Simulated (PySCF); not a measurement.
**³¹P chemical shifts**

Relativity neglected, equivalent nuclei averaged, one conformer, no solvent model. σ from GIAO-PBE0/pcSseg-1; structure optimised with GFN2-xTB; PySCF 2.14.

Shieldings were converted by a linear fit to measured shifts: ³¹P: δ = 270.09 − 0.828σ (rms 18.1 ppm, 64 shifts vs H3PO4, solution or neat liquid). Occasional misses reach two or three times the rms, and more in compound classes unlike the fitted ones.

Question: Give the ³¹P shifts of `Cc1pcpc(C#N)p1`, `C=C[P@@](=O)(C#CC)CC`, `C=CC1=C(C)[P@](C)(=S)C=C1`, `C=CC1=C[P@@](C)(=O)CC1`.

Answer: 
| compound | environment | δ (ppm) |
| --- | --- | --- |
| [CH3:1][c:2]1[p:3][cH:4][p:5][c:6]([C:7]#[N:8])[p:9]1 | P9: phosphorus bonded to 2 C, in a 6-membered ring | 263.8 |
| [CH3:1][c:2]1[p:3][cH:4][p:5][c:6]([C:7]#[N:8])[p:9]1 | P5: phosphorus bonded to 2 C, in a 6-membered ring | 242.2 |
| [CH3:1][c:2]1[p:3][cH:4][p:5][c:6]([C:7]#[N:8])[p:9]1 | P3: phosphorus bonded to 2 C, in a 6-membered ring | 221.8 |
| C=C[P@@](=O)(C#CC)CC | phosphorus bonded to 3 C, O | -10.0 |
| C=CC1=C(C)[P@](C)(=S)C=C1 | phosphorus bonded to 3 C, S, in a 5-membered ring | 46.1 |
| C=CC1=C[P@@](C)(=O)CC1 | phosphorus bonded to 3 C, O, in a 5-membered ring | 35.4 |

Question: Order these by ³¹P shift, lowest first.
A. O=[P@@H](C(F)=C(F)F)c1ccco1
B. P[Si](P)(Cl)CCl
C. C=CP1CCC(=O)CC1
D. C/C=C\P1(=O)CC=CC1
E. Cc1occ(C(C)C)p1

Answer: B (-208.6 ppm, phosphorus bonded to Si, 2 H), C (-41.4 ppm, phosphorus bonded to 3 C, in a 6-membered ring), A (-21.7 ppm, phosphorus bonded to 2 C, O, H), D (35.2 ppm, phosphorus bonded to 3 C, O, in a 5-membered ring), E (103.3 ppm, phosphorus bonded to 2 C, in a 5-membered ring).

Time and hardware: 9 timed runs behind this (PBE0/pcSseg-1 NMR shielding; inputs of 12 to 21 atoms) took 23 s to 2 min of wall time each (median 78 s), on one thread of Arm Neoverse V1 or Arm Neoverse V2 (where recorded). Some hosts were shared with other jobs, which can slow a run.
